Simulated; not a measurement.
The gradient vanishes at this geometry of Ti(OH)4.

```xyz
9

Ti     0.0620    -0.1087    -0.0766
O      1.4832    -0.5842    -1.0833
H      2.3174    -0.1327    -1.2167
O      0.5626     0.1224     1.6383
H      0.4396     0.8825     2.2084
O     -0.6126     1.4608    -0.6461
H     -1.4425     1.6746    -1.0733
O     -1.1757    -1.4060    -0.2125
H     -1.6340    -1.9087     0.4618
```
Charge 0, spin multiplicity 1.

Q: Minimum or saddle, according to PBE0/def2-TZVP, unrestricted?

A: Minimum. Vibrational wavenumbers (cm⁻¹): 79, 162, 178, 182, 197, 208, 240, 259, 295, 436, 439, 456, 467, 716, 770, 777, 794, 3929, 3930, 3933, 3940. No other multiplicity that converged ends lower. At this point <S²> = 0.00.
